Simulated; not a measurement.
A nudged elastic band was laid between two geometries of Cl₂H₂Sn (5 atoms, charge 0, multiplicity 1).

These are results of RKS PBE-D4/def2-SVP, not measurements.

```
movable images  : 7
climbing image  : yes
spring          : 5.0 eV/Å²
optimiser       : quadratic models (default)
start path      : through a guess of the saddle point
force threshold : 0.05 eV/Å
iteration limit : 60
end points      : relaxed
```

Initial state:

```xyz
5
Properties=species:S:1:pos:R:3
Sn 0.133 -0.156 -0.046
H -0.021 -1.691 0.715
H 1.398 0.077 -1.188
Cl -1.911 0.308 -1.139
Cl 0.401 1.461 1.657
```

Final state:

```xyz
5
Properties=species:S:1:pos:R:3
Sn -0.051 1.378 -0.530
H 0.605 -1.576 -0.449
H 1.353 -1.520 -0.277
Cl -2.065 0.042 -0.599
Cl 0.158 1.676 1.854
```

Q: What changes between the two ends?

A: Bonds broken: Sn1–H2, Sn1–H3. Bonds formed: H2–H3. Cl2H2Sn becomes Cl2Sn + H2.

Q: Give the energies along the band, and the barrier.

A: The forces met the threshold. The highest image is number 3 of 0 to 8, 228.2 kJ/mol above the first end and 272.2 kJ/mol above the last; the last end lies 44.0 kJ/mol below the first. Neighbouring images differ by up to 1.5 eV, so the band resolves the path poorly. A vibrational analysis at the climbing image gives one clearly imaginary mode, 1252i cm⁻¹: a first-order saddle point. The orbitals stay closed-shell, which can raise the energy where a bond breaks towards radicals; this wasn't checked here.

| image | path coordinate (Å) | energy (kJ/mol) | Sn1–H2 (Å) | Sn1–H3 (Å) | H2–H3 (Å) |
| --- | --- | --- | --- | --- | --- |
| 0 | 0.00 | 0.0 | 1.72 | 1.72 | 2.96 |
| 1 | 0.48 | 27.4 | 1.70 | 1.72 | 2.54 |
| 2 | 0.96 | 124.5 | 1.73 | 1.69 | 2.04 |
| 3 | 1.43 | 228.2 | 1.97 | 1.72 | 1.59 |
| 4 | 1.83 | 130.1 | 2.14 | 1.87 | 1.14 |
| 5 | 2.22 | -19.4 | 2.42 | 2.21 | 0.80 |
| 6 | 2.62 | -40.4 | 2.79 | 2.72 | 0.77 |
| 7 | 3.02 | -42.9 | 2.94 | 3.02 | 0.77 |
| 8 | 3.41 | -44.0 | 3.03 | 3.23 | 0.77 |

Q: What is the geometry of the highest image?

A: 
```xyz
5
Properties=species:S:1:pos:R:3
Sn 0.159 0.468 -0.365
H 0.366 -1.367 0.318
H 1.295 -0.744 -0.810
Cl -2.125 0.182 -0.925
Cl 0.306 1.461 1.782
```

Time of the run: 2.5 min on 1 CPU thread of a shared host.
